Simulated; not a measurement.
Stepwise reaction of `C=C(F)[SiH3]` with water, as a gas-phase model of exchange steps in deposition or etching. ΔE in kJ/mol.

Isolated molecules relaxed with PBE0-D4/def2-TZVP; ΔE leaves out vibrations. CBS: MP2 limit from def2 TZ/QZ plus the TZ coupled-cluster correction, frozen cores. This one scheme is used for every species. Functionals use def2-TZVPP. B3LYP here is the variant with VWN-RPA as its local correlation; programs differ in this. Each species was taken in one conformer, which may not be the lowest.

```json
{"step": "2", "reaction": "`C=C(F)[SiH2]O` + H₂O → `C=C(F)[SiH](O)O` + H₂", "PBE-D4": "-89.2", "B3LYP-D4": "-95.4", "ωB97M-V": "-96.6", "CCSD(T)/CBS": "-93.1"}
```

Task: Give the row of step 1, `C=C(F)[SiH3]` + H₂O → `C=C(F)[SiH2]O` + H₂. (An estimate is asked.)

Result: the program gave:
```json
{"step": "1", "reaction": "`C=C(F)[SiH3]` + H₂O → `C=C(F)[SiH2]O` + H₂", "PBE-D4": "-64.9", "B3LYP-D4": "-71.9", "ωB97M-V": "-72.1", "CCSD(T)/CBS": "-69.0"}
```

Task: By hand: ΔE of the 2 steps together at CCSD(T)/CBS.

Result: (-69.0) + (-93.1) = -162.1 kJ/mol, or -81.0 kJ/mol a step.

In ΔE each step is lower than the one before. All are downhill at CCSD(T)/CBS. PBE-D4 differs from CCSD(T)/CBS by 3.9 to 4.1 kJ/mol a step. Isolated molecules leave out the surface, adducts and barriers. Largest T1 diagnostic: 0.013.

Wall times of runs on species here (2 to 11 atoms): PBE-D4/def2-TZVPP single point (5 runs), 0.1 to 4.5 s each; B3LYP-D4/def2-TZVPP single point (5 runs), 0.1 to 8.5 s each; PBE0-D4/def2-TZVP relaxation (5 runs), 0.15 to 90 s each; CCSD(T)/def2-TZVPP single point (5 runs), 0.1 s to 7.7 min each. They ran on 2 to 4 threads of various Arm Neoverse processors (where recorded). Some hosts were shared, and the program was a development build.
